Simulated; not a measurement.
Program: an electronic-structure code. Geometries: PBE0-D4/def2-TZVP. ΔE: electronic, gas phase. CCSD(T)/CBS adds triple-zeta CCSD(T) − MP2 to the extrapolated MP2 energy (def2 sets, frozen cores). This one scheme is used for every species. Functionals use def2-TZVPP. B3LYP here is the variant with VWN-RPA as its local correlation; programs differ in this. One conformer a species, not always the lowest.

Reaction (silylene loss): `C[SiH](S)N[SiH3]` → `C[SiH](N)S` + `[SiH2]`

`C[SiH](S)N[SiH3]`:

Z-matrix (Å, degrees):
```
C
Si 1 1.860
H 1 1.094 2 111.1
H 1 1.092 2 109.7 3 -119.7
H 1 1.093 2 111.4 3 120.9
S 2 2.144 1 112.6 3 176.9
N 2 1.722 1 107.9 3 -59.5
H 2 1.487 1 111.2 3 63.9
H 6 1.344 2 94.6 1 61.5
Si 7 1.728 2 129.2 1 0.2
H 7 1.010 2 115.7 1 -175.3
H 10 1.489 7 112.5 2 -63.1
H 10 1.485 7 107.6 2 177.2
H 10 1.488 7 111.5 2 57.2
```

`C[SiH](N)S`:

Z-matrix (Å, degrees):
```
C
Si 1 1.860
H 1 1.092 2 110.3
H 1 1.094 2 111.0 3 119.5
H 1 1.092 2 110.7 3 -119.8
N 2 1.709 1 107.8 3 178.2
S 2 2.146 1 113.8 3 61.9
H 2 1.493 1 109.0 3 -55.1
H 6 1.006 2 121.8 1 -176.0
H 6 1.006 2 121.3 1 30.1
H 7 1.343 2 94.1 1 -95.6
```

`[SiH2]`:

```xyz
3

Si   -0.603    0.031    0.377
H     0.681    0.855    0.344
H    -0.078   -0.887   -0.722
```

| level | ΔE (eV) |
| --- | --- |
| B3LYP-D4 | 3.00 |
| HF/def2-TZVPP | 2.88 |
| MP2/def2-TZVPP | 3.21 |
| CCSD/CBS(def2) | 3.00 |

(1) What does CCSD(T)/CBS give? (An estimate is asked.)

Largest T1 diagnostic among the species: 0.014.

Results:

(1) Computed: +3.04 eV. The listed levels differ from it by -0.04, -0.16, 0.17, -0.04 eV.

From PBE to PBE0 (25 % exact exchange), in def2-TZVPP and without D4, ΔE moves by +0.12 eV. In def2-TZVPP, CCSD(T) changes the Hartree–Fock value by +0.10 eV (the triples alone add +0.05 eV) and MP2 changes it by +0.33 eV. The D4 term adds +0.18 eV with B3LYP and +0.10 eV with PBE0; it sums over pairs of atoms, weighted by their polarisabilities, and B3LYP, whose exchange is more repulsive, gets the larger term.

CCSD(T)/CBS has its own doubt, a few kJ/mol and more with outer-core shells, so smaller differences from it don't rank the levels.

Wall times of runs on species here (3 to 14 atoms): PBE0-D4/def2-TZVP vibrational analysis, 0.9 s on 2 threads; PBE0-D4/def2-TZVPP single point (3 runs), 0.25 to 2.6 s each on 2 to 4 threads, plus one NVIDIA H100 GPU for one of the runs; CCSD(T)/def2-TZVPP single point (3 runs), 0.35 to 71 s each on 2 to 4 threads, plus one NVIDIA H100 GPU for one of the runs; PBE0-D4/def2-TZVP relaxation (3 runs), 1.3 to 82 s each on 2 to 4 threads, plus one NVIDIA H100 GPU for one of the runs. They ran on AMD EPYC 7R13 or Arm Neoverse V2 (where recorded). Some hosts and some GPUs were shared, and the program was a development build.
